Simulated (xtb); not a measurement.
xtb input:

```bash
xtb mol.xyz --gfn 2 --sp --chrg 2 --uhf 1
```
mol.xyz:
```
4

Se    -0.07086535     0.13535602     0.33303980
F     -1.10807651    -0.97583972    -0.34682015
F      0.03071973     1.16255553    -0.97360251
F      1.34507034    -0.69806079     0.06227231
```

Question: Which total energy does the run end on?

Answer: -15.89252 Eh (GFN2-xTB).
